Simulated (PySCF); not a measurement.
C3H7Si, charge +1, singlet, at a GFN2-xTB geometry (a state made from the parent by changing its charge). Base run: MP2/def2-SV(P) (PySCF).

PySCF was given this input:
```python
from pyscf import gto, scf, mp

mol = gto.Mole()
mol.atom = '''
    C     0.110082   -1.244032    0.516006
    C     1.219927   -0.188296    0.219069
    Si   -0.090746    1.025513   -0.425368
    C    -1.161862   -0.467893    0.053108
    H     0.066940   -1.502071    1.569881
    H     0.256923   -2.157900   -0.051779
    H     1.962563   -0.525041   -0.503858
    H     1.774263    0.124978    1.103433
    H    -0.209214    2.364325   -0.980687
    H    -1.889108   -0.305065    0.848173
    H    -1.700809   -0.955083   -0.759118
'''
mol.basis = 'def2-sv(p)'
mol.charge = 1
mol.spin = 0
mol.verbose = 4
mol.build()

mf = scf.RHF(mol)
mf.kernel()

pt = mp.MP2(mf, frozen=8)
pt.kernel()
print('E(MP2) = %.10f' % pt.e_tot)
```

The base run was repeated with changes; each row names its change, and settings that it needs were set with it.

```tsv
change	basis functions	E (Eh)	MP2 correlation (Eh)	SCF-reference HOMO (eV)	SCF-reference HOMO-LUMO gap (eV)
base	74	-406.54875	-0.44676	-17.24	12.00
basis = STO-3G	31	-401.87552	-0.19408	-16.10	13.70
basis = 6-31G	54	-406.51342	-0.31058	-17.01	11.69
basis = 3-21G	54	-404.43984	-0.31045	-17.07	11.75
basis = 6-31G*	74	-406.73287	-0.44940	-17.08	11.93
basis = 6-31+G*	90	-406.73686	-0.45237	-17.10	11.91
basis = pcseg-1	95	-406.73109	-0.49159	-17.20	11.94
basis = pc-1	95	-406.74784	-0.49350	-17.19	11.94
basis = cc-pVDZ	95	___	___	___	___
basis = 6-31G**	95	___	___	___	___
basis = cc-pV(D+d)Z	100	-406.80785	-0.49580	-17.09	11.95
basis = 6-311G**	___	___	___	-17.10	11.91
basis = 6-311++G**	___	___	___	-17.08	___
```

Question: Complete the blanks.

Answer: 
- basis = cc-pVDZ, E (Eh): -406.80165
- basis = cc-pVDZ, MP2 correlation (Eh): -0.49579
- basis = cc-pVDZ, SCF-reference HOMO (eV): -17.05
- basis = cc-pVDZ, SCF-reference HOMO-LUMO gap (eV): 11.89
- basis = 6-31G**, E (Eh): -406.78746
- basis = 6-31G**, MP2 correlation (Eh): -0.49161
- basis = 6-31G**, SCF-reference HOMO (eV): -17.06
- basis = 6-31G**, SCF-reference HOMO-LUMO gap (eV): 11.92
- basis = 6-311G**, basis functions: 122
- basis = 6-311G**, E (Eh): -406.85523
- basis = 6-311G**, MP2 correlation (Eh): -0.52105
- basis = 6-311++G**, basis functions: 145
- basis = 6-311++G**, E (Eh): -406.85775
- basis = 6-311++G**, MP2 correlation (Eh): -0.52237
- basis = 6-311++G**, SCF-reference HOMO-LUMO gap (eV): 11.90

Totals compare only among sets that treat the same electrons; sets with core potentials leave the core out.
